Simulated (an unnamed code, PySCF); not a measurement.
AlF2H3O2, neutral, multiplicity 1. Atoms are numbered in the order given.

```xyz
8

Al     0.1641    -0.1102    -0.1848
F      1.1310     1.2544    -0.0237
F      0.4540    -1.3508     0.9056
O     -0.4576    -0.5490    -1.7024
H     -0.3432    -0.0485    -2.5130
O     -1.2651     0.6485     0.9498
H     -1.3437     0.0545     1.7164
H     -0.9293     1.4982     1.2833
```
Charge 0, spin multiplicity 1.

Coordinates come from a B3LYP-D3(BJ)/def2-SVP optimisation. The values are those of a single conformer.

Vertical ionisation energy (IE) and electron affinity (EA) in eV. Rows of orbital energies are one-electron estimates. Where ΔSCF, EOM or ADC give a negative EA the extra electron is unbound and the value depends on the basis.

```
level                                                                   IE     EA
-------------------------------------------------------------------  -----  -----
−ε(HOMO), −ε(LUMO), PBE0/def2-TZVP (PySCF)                            8.84   0.56
ΔSCF, PBE0/def2-SVPD (unnamed code), final states of multiplicity 2 and 2  11.88  -0.31
```

Task: What vertical singlet–triplet gap does ΔSCF give with PBE0/def2-SVPD (unnamed code)? (An estimate is asked for; the answer gives what the named calculation found.)

Result: 7.19 eV (triplet above singlet where positive).
